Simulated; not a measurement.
Polarisabilities and homonuclear dispersion coefficients (atomic units). Calculated with a radial shooting solver on a logarithmic mesh with Libxc functionals: scalar-relativistic Kohn-Sham, LDA (Slater exchange, VWN5 correlation), spin-polarised, spherical densities, finite nucleus; open shells are filled with parallel spins first (spin-orbit coupling, left out, can overturn this in heavy ions); Fermi nuclear charge, rms radius of each element as measured or else 0.836 A^(1/3) + 0.57 fm. Response by self-consistent Sternheimer equations with the Hartree and adiabatic LDA kernel, the relativistic mass of each level held fixed and spin-orbit coupling left out. For heavy and open-shell atoms this level of theory can miss by tens of per cent. "Uncoupled" leaves out the induced potential. Quadrupole and octupole values are given only where no p, d or f shell is open.

species      configuration  alpha1 (bohr^3)  alpha1, uncoupled  alpha2 (bohr^5)  alpha3 (bohr^7)       C6       C8  recommended alpha1
Be2+                  [He]          0.05663            0.05967          0.01803          0.01434  0.01252  0.02218                   -
Tb+           [Xe] 4f9 6s1            65.72              108.7                -                -    543.6        -                   -
Np        [Rn] 5f4 6d1 7s2            139.6              276.3                -                -        -        -          151 +/- 20
Ce3+              [Xe] 4f1            7.599              13.40                -                -    46.73        -                   -
Ba+               [Xe] 6s1            110.4              146.3             6269            31470     1148   128400                   -
Re       [Xe] 4f14 5d5 6s2            58.97              119.6                -                -    683.5        -            62 +/- 3
Ga2+         [Ar] 3d10 4s1            8.888              12.21            23.51            138.0    27.38    450.7                   -

Recommended values: Schwerdtfeger and Nagle, table of static dipole polarisabilities (2023 update), measured or computed.

Time and hardware: 7 timed runs behind this needed 0.19 to 4.5 s of wall time each (median 2.7 s), on one thread (processor not recorded).
